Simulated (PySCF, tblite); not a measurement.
Isomers of C6H6FP, one GFN2-xTB conformer each. Single-point energies are computed at PBE0/pcSseg-1 (PySCF, gas phase, no added dispersion term), electronic only.

Task: Rank them by PBE0/pcSseg-1 energy, lowest first (kcal/mol).
A. `Cc1cpccc1F`
B. `[CH2:1]=[CH:2][P:3]=[C:4]=[C:5]([F:6])[CH:7]=[CH2:8]` with C1–C2–P3–C4 180°, C4–C5–C7–C8 177°
C. `Cc1cc(F)ccp1`
D. `CC1=PC(F)=CC=C1`
E. `Cc1pcccc1F`

Result: E (0.0), A (0.2), C (1.3), D (4.4), B (70.3).

As drawn, the lowest has an aromatic ring, which the highest lacks; the highest has cumulated double bonds and a C=C bond outside aromatic rings, which the lowest lacks. Neighbours under 2.5 kcal/mol apart (Cc1pcccc1F and Cc1cpccc1F; Cc1cpccc1F and Cc1cc(F)ccp1) can change places with a better method, another conformer or zero-point energy. GFN2-xTB itself gives, in the same order: 0.6, 0.0, 0.7, 2.2, 73.6. GFN2-xTB puts Cc1cpccc1F lowest instead; measured from each level's own lowest isomer, the values differ by up to 3.3 kcal/mol (C=CP=C=C(F)C=C: 73.6 against 70.3).

Task: Which frontier levels, dipoles and rotational constants go with these structures?

Result: 
```csv
SMILES,"HOMO (eV, PBE0/pcSseg-1)",LUMO (eV),dipole (D),"A, B, C (MHz)"
Cc1pcccc1F,-7.26,-1.64,0.95,"2496, 1865, 1074"
Cc1cpccc1F,-7.02,-1.45,0.77,"3008, 1522, 1017"
Cc1cc(F)ccp1,-6.99,-1.42,0.55,"2776, 1518, 987.2"
Cc1cccc(F)p1,-7.16,-1.61,2.92,"3034, 1539, 1027"
C=CP=C=C(F)C=C,-6.86,-2.16,1.97,"4471, 706.3, 684.1"
```

Task: What happens when harmonic zero-point energies from GFN2-xTB frequencies are added?

Result: 
| SMILES | ZPE (kcal/mol) | electronic (kcal/mol) | with ZPE (kcal/mol) |
| --- | --- | --- | --- |
| Cc1pcccc1F | 63.3 | 0.0 | 0.0 |
| Cc1cpccc1F | 63.3 | 0.2 | 0.2 |
| Cc1cc(F)ccp1 | 63.2 | 1.3 | 1.2 |
| Cc1cccc(F)p1 | 63.3 | 4.4 | 4.4 |
| C=CP=C=C(F)C=C | 60.4 | 70.3 | 67.4 |

The zero-point energies span 2.9 kcal/mol. The order is unchanged.

Wall times with 14 atoms in the input, where recorded: PBE0/pcSseg-1 NMR shielding in PySCF (5 runs), 18 to 85 s each. They ran on one thread of Arm Neoverse V2 (where recorded). Some hosts were shared with other jobs, which can slow a run.
